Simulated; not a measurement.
Reaction (formal hydrolysis of a C–B bond): `N=C([SiH3])BO` + H₂O → `N=C(O)[SiH3]` + `BO`

Computed with an electronic-structure code on PBE0-D4/def2-TZVP structures; ΔE is electronic, products minus reactants. CBS: MP2 limit from def2 TZ/QZ plus the TZ coupled-cluster correction, frozen cores. This one scheme is used for every species. Functionals use def2-TZVPP. B3LYP here is the variant with VWN-RPA as its local correlation; programs differ in this. HSE06 is defined as in plane-wave codes. One conformer a species, not always the lowest.

| level | ΔE (kcal/mol) | difference from CCSD(T)/CBS |
| --- | --- | --- |
| LDA (SPW92) | -1.8 | -5.8 |
| PBE-D4 | 0.3 | -3.7 |
| revPBE-D4 | 0.9 | -3.1 |
| BLYP-D4 | 0.4 | -3.6 |
| B97M-V | 1.2 | -2.8 |
| B3LYP-D4 | 0.8 | -3.2 |
| r2SCANh-D4 | 0.0 | -4.0 |
| HSE06-D4 | 1.0 | -3.0 |
| CAM-B3LYP-D4 | -0.1 | -4.1 |
| ωB97X-V | 0.1 | -3.9 |
| ωB97M-V | 1.2 | -2.8 |
| B2PLYP | 0.6 | -3.4 |
| PBE-QIDH | 1.3 | -2.7 |
| PBE | -0.6 | -4.6 |
| BLYP | -1.2 | -5.2 |
| r2SCAN | -0.6 | -4.6 |
| PBE0 | 0.2 | -3.8 |
| B3LYP | -0.5 | -4.5 |
| r2SCANh | -0.2 | -4.2 |
| r2SCAN0 | 0.1 | -3.9 |
| HSE06 | 0.2 | -3.8 |
| BHLYP | -0.1 | -4.1 |
| CAM-B3LYP | -0.9 | -4.9 |
| LC-ωPBE | -0.3 | -4.3 |
| RPA@PBE/def2-TZVPP | 2.6 | -1.4 |
| HF/def2-SVP | -2.2 | -6.2 |
| MP2/def2-SVP | -1.1 | -5.1 |
| CCSD/def2-SVP | -0.4 | -4.4 |
| CCSD(T)/def2-SVP | -0.6 | -4.6 |
| HF/def2-TZVPP | -0.6 | -4.6 |
| MP2/def2-TZVPP | 2.9 | -1.1 |
| SCS-MP2/def2-TZVPP | 2.4 | -1.6 |
| CCSD/def2-TZVPP | 3.0 | -1.0 |
| CCSD(T)/def2-TZVPP | 3.1 | -0.9 |
| HF/def2-QZVPP | -0.5 | -4.5 |
| MP2/def2-QZVPP | 3.4 | -0.6 |
| SCS-MP2/def2-QZVPP | 3.0 | -1.0 |
| HF/CBS(def2) | -0.5 | -4.5 |
| MP2/CBS(def2) | 3.8 | -0.2 |
| CCSD/CBS(def2) | 3.9 | -0.1 |
| CCSD(T)/CBS | 4.0 | 0 |

What do rigid-rotor, harmonic-oscillator terms from PBE0-D4/def2-TZVP frequencies (298.15 K, 1 bar) make of the CCSD(T)/CBS value? (Estimate.)

The program gave: ΔZPE = +0.5 kcal/mol, ΔH = +3.7 kcal/mol, ΔS = 6 J/(mol·K), ΔG = +3.3 kcal/mol.

Largest T1 diagnostic among the species: 0.014.

Leaving LDA and LC-ωPBE aside and taking each functional with its dispersion term where it has one, the values, not all of them listed here, spread over 1.6 kcal/mol, from r2SCAN-D4 to PBE-QIDH. LDA lies −1.2 kcal/mol from PBE without D4. At CCSD(T), def2-SVP lies −4.6 kcal/mol from the extrapolated value and def2-TZVPP −0.9 kcal/mol.

CCSD(T)/CBS has its own doubt, a few kJ/mol and more with outer-core shells, so smaller differences from it don't rank the levels.

Wall times of runs on species here (3 to 11 atoms): HSE06-D4/def2-TZVPP single point, 0.86 s on 2 threads; PBE-D4/def2-TZVPP single point (4 runs), 0.25 to 3 s each on 2 to 4 threads; B3LYP-D4/def2-TZVPP single point (4 runs), 0.25 to 4.9 s each on 2 to 4 threads; B97M-V/def2-TZVPP single point (4 runs), 0.55 to 6.5 s each on 2 to 4 threads; PBE0-D4/def2-TZVP relaxation (4 runs), 0.8 to 29 s each on 2 to 4 threads; PBE0-D4/def2-TZVP vibrational analysis (4 runs), 0.8 s to 3 min each on 2 to 4 threads. They ran on Intel Xeon 6975P-C or virtual AMD Turin (where recorded). Some hosts were shared with other jobs. The program was a development build.
